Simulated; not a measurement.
# Nudged elastic band run: Cl₂H₂Sn

input.yaml

```yaml
crystal:
  periodic: [false, false, false]
  atoms:
    - { symbol: Sn, position_ang: [0.361954, 0.04137, 0.076798] }
    - { symbol: Cl, position_ang: [0.697312, -0.029689, 2.394361] }
    - { symbol: H, position_ang: [1.887416, -0.071203, -0.669876] }
    - { symbol: H, position_ang: [-0.617056, 1.391811, -0.262488] }
    - { symbol: Cl, position_ang: [-0.852627, -1.879089, -0.493496] }
basis:
  gaussian: { orbitals: def2-SVP }
hamiltonian:
  xc: pbe0
  dispersion: d4
neb:
  order_check: false
  images: 7
  f_tol: 0.05
  max_iterations: 60
  final_atoms:
    - { symbol: Sn, position_ang: [0.40303117, 0.80388989, -0.92274828] }
    - { symbol: Cl, position_ang: [1.48324636, -0.03592167, 1.63643943] }
    - { symbol: H, position_ang: [0.84185005, -1.04346416, 1.04921549] }
    - { symbol: H, position_ang: [-1.04673381, 1.32496204, -0.02210383] }
    - { symbol: Cl, position_ang: [-0.20439477, -1.59626609, -0.69550381] }
  initial_path:
    images:
      - { positions_ang: [[0.361954, 0.04137, 0.076798], [0.697312, -0.029689, 2.394361], [1.887416, -0.071203, -0.669876], [-0.617056, 1.391811, -0.262488], [-0.852627, -1.879089, -0.493496]] }
      - { positions_ang: [[0.27158903, 0.03090694, 0.05736158], [0.90057775, -0.02126407, 2.32775328], [1.89459515, -0.05324675, -0.42592143], [-0.66727602, 1.39835297, -0.34314586], [-0.92248691, -1.90154908, -0.57074857]] }
      - { positions_ang: [[0.18122407, 0.02044387, 0.03792516], [1.1038435, -0.01283915, 2.26114556], [1.9017743, -0.03529051, -0.18196687], [-0.71749605, 1.40489493, -0.42380372], [-0.99234682, -1.92400915, -0.64800113]] }
      - { positions_ang: [[0.0908591, 0.00998081, 0.01848874], [1.30710925, -0.00441422, 2.19453783], [1.90895345, -0.01733426, 0.0619877], [-0.76771607, 1.4114369, -0.50446158], [-1.06220673, -1.94646923, -0.7252537]] }
      - { positions_ang: [[0.00049414, -0.00048226, -0.00094768], [1.510375, 0.00401071, 2.12793011], [1.9161326, 0.00062199, 0.30594226], [-0.8179361, 1.41797886, -0.58511944], [-1.13206663, -1.9689293, -0.80250626]] }
      - { positions_ang: [[0.10112839, 0.20061078, -0.23139783], [1.50359284, -0.00597239, 2.00505744], [1.64756196, -0.26039955, 0.49176057], [-0.87513553, 1.39472466, -0.44436553], [-0.90014867, -1.8757635, -0.77575565]] }
      - { positions_ang: [[0.20176265, 0.40170381, -0.46184798], [1.49681068, -0.01595548, 1.88218477], [1.37899132, -0.52142109, 0.67757887], [-0.93233495, 1.37147045, -0.30361163], [-0.6682307, -1.7825977, -0.74900504]] }
      - { positions_ang: [[0.30239691, 0.60279685, -0.69229813], [1.49002852, -0.02593858, 1.7593121], [1.11042069, -0.78244262, 0.86339718], [-0.98953438, 1.34821625, -0.16285773], [-0.43631274, -1.68943189, -0.72225442]] }
      - { positions_ang: [[0.40303117, 0.80388989, -0.92274828], [1.48324636, -0.03592167, 1.63643943], [0.84185005, -1.04346416, 1.04921549], [-1.04673381, 1.32496204, -0.02210383], [-0.20439477, -1.59626609, -0.69550381]] }
```

Command:

```bash
$ dft run input.yaml --threads 1 --pin off --max-ram 2048MiB --backend cpu --events-out ev --progress --plain --runs-dir out
```

Output, in part (warnings, iteration lines, the closing report on the highest movable image, with atoms numbered from 0):

```
NEB end point (image 0): max|allowed force component| = 9.349e-4 eV/Å (the criterion of neb.relax_end_points is 1.000e-2)
NEB end point (image 8): max|allowed force component| = 2.117e-2 eV/Å (the criterion of neb.relax_end_points is 1.000e-2)
NEB iter   1: max|band force component| = 4.296e0 eV/Å  barrier→ = 2.6696 eV  barrier← = 1.9826 eV  Δτ_max = 0.1969 Å  (212 SCF iters)
NEB iter   2: max|band force component| = 2.281e0 eV/Å  barrier→ = 1.8973 eV  barrier← = 1.2104 eV  Δτ_max = 0.1946 Å  (195 SCF iters)
NEB iter   3: max|band force component| = 1.437e0 eV/Å  barrier→ = 1.9796 eV  barrier← = 1.2926 eV  Δτ_max = 0.1936 Å  (185 SCF iters)
NEB iter   4: max|band force component| = 4.289e0 eV/Å  barrier→ = 1.8544 eV  barrier← = 1.1674 eV  Δτ_max = 0.0992 Å  (198 SCF iters)
NEB iter   5: max|band force component| = 7.953e-1 eV/Å  barrier→ = 1.7595 eV  barrier← = 1.0725 eV  Δτ_max = 0.1979 Å  (181 SCF iters)
NEB iter   6: max|band force component| = 3.301e0 eV/Å  barrier→ = 1.8764 eV  barrier← = 1.1894 eV  Δτ_max = 0.0996 Å  (192 SCF iters)
NEB iter   7: max|band force component| = 7.551e-1 eV/Å  barrier→ = 1.8542 eV  barrier← = 1.1672 eV  Δτ_max = 0.2000 Å  (184 SCF iters)
NEB iter   8: max|band force component| = 9.139e-1 eV/Å  barrier→ = 1.6242 eV  barrier← = 0.9373 eV  Δτ_max = 0.0999 Å  (192 SCF iters)
NEB iter   9: max|band force component| = 8.699e-1 eV/Å  barrier→ = 1.6873 eV  barrier← = 1.0003 eV  Δτ_max = 0.1004 Å  (187 SCF iters)
NEB iter  10: max|band force component| = 1.165e0 eV/Å  barrier→ = 1.6469 eV  barrier← = 0.9599 eV  CI = image 2  Δτ_max = 0.1003 Å  (183 SCF iters)
NEB iter  11: max|band force component| = 4.851e-1 eV/Å  barrier→ = 1.8333 eV  barrier← = 1.1463 eV  CI = image 2  Δτ_max = 0.1963 Å  (186 SCF iters)
NEB iter  12: max|band force component| = 4.750e-1 eV/Å  barrier→ = 1.8589 eV  barrier← = 1.1719 eV  CI = image 2  Δτ_max = 0.1635 Å  (182 SCF iters)
NEB iter  13: max|band force component| = 3.241e-1 eV/Å  barrier→ = 1.8555 eV  barrier← = 1.1686 eV  CI = image 2  Δτ_max = 0.0500 Å  (186 SCF iters)
NEB iter  14: max|band force component| = 1.851e-1 eV/Å  barrier→ = 1.8546 eV  barrier← = 1.1676 eV  CI = image 2  Δτ_max = 0.1038 Å  (182 SCF iters)
NEB iter  15: max|band force component| = 7.152e-2 eV/Å  barrier→ = 1.8544 eV  barrier← = 1.1675 eV  CI = image 2  Δτ_max = 0.1427 Å  (173 SCF iters)
NEB iter  16: max|band force component| = 2.420e-1 eV/Å  barrier→ = 1.8544 eV  barrier← = 1.1674 eV  CI = image 2  Δτ_max = 0.0708 Å  (152 SCF iters)
NEB iter  17: max|band force component| = 3.384e-2 eV/Å  barrier→ = 1.8544 eV  barrier← = 1.1674 eV  CI = image 2  Δτ_max = 0.0000 Å  (306 SCF iters)
Total energy: -30893.47606081 eV, -1135.3143048846 hartree
Atom 0 at     0.276577     0.077494    -0.421896 Å, force     0.003607     0.000367     0.000049 eV/Å
Atom 1 at     1.275233    -0.022322     2.011726 Å, force     0.000293     0.000244     0.000884 eV/Å
Atom 2 at     1.878997    -0.084098     0.347856 Å, force    -0.001280     0.000040    -0.000801 eV/Å
Atom 3 at    -0.891831     1.338194    -0.287901 Å, force    -0.001188     0.001589     0.000298 eV/Å
Atom 4 at    -1.061976    -1.856068    -0.604486 Å, force    -0.001433    -0.002241    -0.000430 eV/Å
Dipole moment:     0.146157     0.410462    -0.458395 e Å
```

The forces met the threshold. Neighbouring images differ by up to 1.3 eV, so the band resolves the path poorly. A vibrational analysis at the climbing image gives one clearly imaginary mode, 1017i cm⁻¹: a first-order saddle point. The orbitals stay closed-shell, which can raise the energy where a bond breaks towards radicals; this wasn't checked here.

Final band (atoms are numbered from 1 in the order of the input):

```tsv
image	path coordinate (Å)	energy (kJ/mol)	Sn1–H3 (Å)	Cl2–H3 (Å)
0	0.00	0.0	1.70	3.29
1	0.71	57.8	1.68	2.54
2	1.42	178.9	1.79	1.77
3	2.00	109.1	2.34	1.32
4	2.58	89.6	3.03	1.29
5	3.16	84.7	3.41	1.29
6	3.73	82.3	3.33	1.29
7	4.31	74.2	3.11	1.30
8	4.89	66.3	2.74	1.33
```

The run took 4.6 min on 1 thread of Arm Neoverse V2, with other jobs on the host, peak memory 0.15 GiB.
